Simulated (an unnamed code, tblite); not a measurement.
Cost and result up the ladder for Al5As4H16⁻, a cluster cut from zinc blende AlAs (hydrogen-capped) (25 atoms). Charge -1, multiplicity 1. Geometry: PBE-D4/def2-SVP.

```xyz
25

Al    2.5016   -0.4357    1.7892
Al    1.8078    2.0069   -1.5272
Al    0.5571   -2.0811   -1.6435
Al   -1.9068   -1.6408    1.8222
Al   -2.6003    0.7991   -1.5008
As    2.0813   -0.3225   -0.6698
As    0.0913   -0.2626    2.5747
As   -0.6457    2.3268   -0.9488
As   -1.6355   -1.3376   -0.6416
H     3.2945    0.8515    2.3531
H     2.9681   -1.9061    2.2558
H     2.6558    3.0930   -0.6880
H     1.8425    2.0647   -3.1377
H     0.9577   -3.5216   -1.0377
H     0.4973   -1.9004   -3.2455
H    -1.5604   -3.1422    2.2937
H    -3.2333   -0.9261    2.3992
H    -2.6861    0.8249   -3.1101
H    -3.8681    1.3061   -0.6413
H     3.4553   -0.6995   -1.2331
H     0.1124   -0.3009    4.1044
H    -0.3072    1.2091    2.4675
H    -1.0355    3.7368   -1.3982
H    -0.7111    2.6235    0.5491
H    -2.6328   -2.3650   -1.1859
```

The unnamed code on 2 threads of AMD EPYC 7R13 on a shared host and a share (18 GiB) of an NVIDIA H100 80GB HBM3; xTB runs through tblite. Times are rough, summed over both states, and most runs start from the orbitals of an earlier one. PBE0-D4/def2-TZVP serves as the yardstick here, not as an exact answer. The other state is a doublet.

The xTB rows come from tblite. Single mean-field runs in def2-TZVP are fitted with def2-universal-jkfit. HOMO above LUMO, or a gap near zero within one spin, warns that the state may not be the lowest or that an electron is smeared out.

Raw xTB energies of ions are shifted by several eV.

```json
{"level": "GFN2-xTB", "functions": "97", "wall time": "–", "vertical IE (eV)": "8.47", "difference from PBE0-D4/def2-TZVP (eV)": "2.88", "remarks": "–"}
{"level": "GFN1-xTB", "functions": "113", "wall time": "–", "vertical IE (eV)": "9.05", "difference from PBE0-D4/def2-TZVP (eV)": "3.47", "remarks": "–"}
{"level": "PBE-D4/def2-TZVP", "functions": "473", "wall time": "26 s", "vertical IE (eV)": "5.07", "difference from PBE0-D4/def2-TZVP (eV)": "-0.51", "remarks": "gap within one spin near zero (doublet)"}
{"level": "B97M-V/def2-TZVP (with forces)", "functions": "473", "wall time": "28 s", "vertical IE (eV)": "5.44", "difference from PBE0-D4/def2-TZVP (eV)": "-0.15", "remarks": "gap within one spin near zero (doublet)"}
{"level": "PBE0-D4/def2-TZVP (with forces)", "functions": "473", "wall time": "36 s", "vertical IE (eV)": "5.58", "difference from PBE0-D4/def2-TZVP (eV)": "0.00", "remarks": "–"}
```
